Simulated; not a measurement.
Someone proposes this structure and relaxes it. Diphosphane (intended: SMILES PP), reference geometry (rough xTB geometry).

```xyz
6

P     -1.0525    -0.3377     0.4918
P      1.0430     0.2081     0.5795
H     -1.4811     0.9818     0.3618
H     -1.1485    -0.5576    -0.8814
H      1.4768    -1.0437     0.1483
H      1.1622     0.7492    -0.6998
```
Charge 0, spin multiplicity 1.

Question: Describe the outcome of relaxing it with B3LYP (VWN5)-D3(BJ)/def2-TZVP, restricted as run.

Answer: After 8 energy evaluations the energy has fallen by 7.92 kJ/mol and the intended bonds are there. The end point (C2): minimum.

Final geometry:
Bond lengths (Å): P1–P2 2.234, P1–H3 1.418, P1–H4 1.418, P2–H5 1.418, P2–H6 1.418; angles (°): P2–P1–H3 94.5, P2–P1–H4 99.8, H3–P1–H4 93.9, P1–P2–H5 94.5, P1–P2–H6 99.8, H5–P2–H6 93.9.

Bonds are judged by distance (1.2 times the sum of covalent radii, 1.32 for bridging hydrogen, 1.5 where pieces are held stiffly; atoms across a flat four-ring of two O, N, S or halogen bridges, and doubly bridged s-block atoms, are not joined).
